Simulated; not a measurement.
All-electron atom: the protactinium ion Pa2+ in [Rn] 5f2 6d1. Method: scalar-relativistic Kohn-Sham, PBE, spin-polarised, spherical densities, finite nucleus; open shells are filled with parallel spins first (spin-orbit coupling, left out, can overturn this in heavy ions); Fermi nuclear charge, rms radius 5.6995 fm; computed with a radial shooting solver on a logarithmic mesh with Libxc functionals.

Radial electron density D(r) = 4 pi r^2 rho(r):

r (bohr)  D(r) (e/bohr)  spin D(r)
0.001885          45.71  -0.000121
0.002575          64.15  -0.000166
0.003517          85.91  -0.000216
0.004767          107.5  -0.000264
0.006512          124.8  -0.000308
0.008826          131.0  -0.000366
0.01206           124.8  -0.000513
0.01647           115.6  -0.000861
0.02232           122.7   -0.00133
0.0305            153.7   -0.00110
0.04133           177.9    0.00178
0.05647           161.6    0.00938
0.07714           140.8     0.0226
0.1046            164.1     0.0526
0.1428            157.4      0.141
0.1936            107.5      0.287
0.2645            117.2      0.333
0.3613            105.2      0.111
0.4896            52.69     0.0196
0.6689            37.83      0.603
0.9066            26.04       1.31
1.239             13.19       1.44
1.692             8.259       1.22
2.293             3.802      0.884
3.133            0.9519      0.437
4.246            0.1643      0.130
5.8             0.01735     0.0168
7.924         0.0006485   0.000647

D(r) has 4 maxima, at r = 0.00876, 0.0430, 0.120, 0.298 bohr, and minima at 0.0176, 0.0759, 0.213 bohr, inside which lie 1.84, 10.85, 30.17 electrons.

The run behind this needed 0.29 s of wall time on one thread (processor not recorded).
